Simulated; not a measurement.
Values are calculated unless marked as measured or tabulated.
Species: Zn+. Configuration: [Ar] 3d8 4s1 4p2 (not the ground configuration).

Code: a radial shooting solver on a logarithmic mesh with Libxc functionals. Model: Dirac Kohn-Sham, SOGGA, spin-unpolarised, spherical densities, finite nucleus; open shells are shared between the two j in proportion to 2j + 1; Fermi nuclear charge, rms radius 3.9283 fm.

Energy parts (hartree):
total: -1792.72569
kinetic: 1826.10893
electron-nucleus: -4298.78422
Hartree: 748.75132
exchange-correlation: -68.80171

Orbitals (lengths in bohr, moments of r in powers of bohr; r(90%) holds 90 % of the orbital's charge):
| orbital | occ. | eigenvalue (hartree) | r(90%) | <r^4> |
|---|---|---|---|---|
| 1s1/2 | 2 | -350.7363 | 0.0899 | 0.00002990 |
| 2s1/2 | 2 | -43.65668 | 0.350 | 0.006341 |
| 2p1/2 | 2 | -38.58811 | 0.321 | 0.004522 |
| 2p3/2 | 4 | -37.71266 | 0.326 | 0.004790 |
| 3s1/2 | 2 | -5.79358 | 1.01 | 0.4398 |
| 3p1/2 | 2 | -4.17940 | 1.06 | 0.5509 |
| 3p3/2 | 4 | -4.06256 | 1.08 | 0.5831 |
| 3d3/2 | 3.2 | -1.36673 | 1.33 | 1.505 |
| 3d5/2 | 4.8 | -1.35132 | 1.34 | 1.542 |
| 4s1/2 | 1 | -0.71910 | 3.15 | 41.67 |
| 4p1/2 | 0.666667 | -0.43178 | 3.89 | 97.79 |
| 4p3/2 | 1.33333 | -0.42396 | 3.94 | 102.6 |
| 5s1/2 | 0 | -0.16550 | 8.10 | 1851 |

The highest occupied level is 4p3/2 at -11.536 eV. Summed over all electrons, <r^2> = 32.01 bohr^2, which gives a Langevin (diamagnetic) susceptibility term of -25.4 x 10^-6 cm^3/mol. The electron density at the nucleus is 2.504e+04 e/bohr^3. The density falls to 0.001 e/bohr^3 at r = 4.18 bohr.

The calculation behind this took 0.15 s of wall time on one thread (processor not recorded).
